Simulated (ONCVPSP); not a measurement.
## gold: ONCV pseudisation with PBE, fully relativistic reference atom.

- Element: Au
- Generator: ONCVPSP 4.0.1
- Type: optimised norm-conserving Vanderbilt (ONCV)
- Functional: PBE
- Relativity: fully relativistic
- Frozen core: [Kr] 4d10 4f14
- Valence charge: 19
- Reference configuration: 5s2 5p6 5d10 6p1
- Partial waves: 5s: rc 1.50 bohr, ncon 4, nbas 7, qcut 8.2 1/bohr, 2 projectors, debl 3.5 Ha; 5p+6p: rc 1.60 bohr, ncon 4, nbas 8, qcut 8.3 1/bohr, 2 projectors; 5d: rc 1.95 bohr, ncon 5, nbas 9, qcut 7.6 1/bohr, 2 projectors, debl 3.6 Ha; f scattering state at 0.14 Ha: rc 1.95 bohr, ncon 5, nbas 9, qcut 5.6 1/bohr, 2 projectors, debl 3.5 Ha
- Local potential: polynomial inside 1.10 bohr (lpopt 5, dvloc0 0 Ha)
- Core correction: none

Open shells are filled in proportion to 2j + 1.

In the s channel the program set the typed energies aside and used -4.052, 0.250 Ha.

All-electron outer shells of the reference configuration (PBE, scalar-relativistic, ld1.x):

```tsv
shell	level (eV)	outermost node (bohr)	outermost maximum (bohr)
5s	-110.56	0.48	0.84
4f	-83.28	–	0.37
5p	-62.00	0.52	0.96
5d	-9.00	0.56	1.21
6p	-1.82	1.32	3.38
```

(1) Estimate the cutoffs (Ha) at which the residual kinetic energy of the hardest occupied pseudo-wave falls to 1 and 0.1 mHa per electron.

(2) Does the potential have ghost states?

(3) Which valence shell sets the plane-wave cutoff?

Results:

(1) 26 Ha and 30 Ha. The cutoffs count occupied waves only; projector 2 of the f channel, the hardest unoccupied one, needs 78 Ha at the loose tolerance.

(2) No bound ghost flagged; GHOST(+) flagged for s at 169.1 eV.

(3) 5s: 26 Ha for 1 mHa per electron, against 21 Ha for 5d.

Its largest configuration-test error is +0.7 meV (5s2 5p6 5d9 6p0). 1 of 4 tests not solved or not reliable.

Time and hardware: the ONCVPSP run behind this took 16 s of wall time on one thread (processor not recorded).
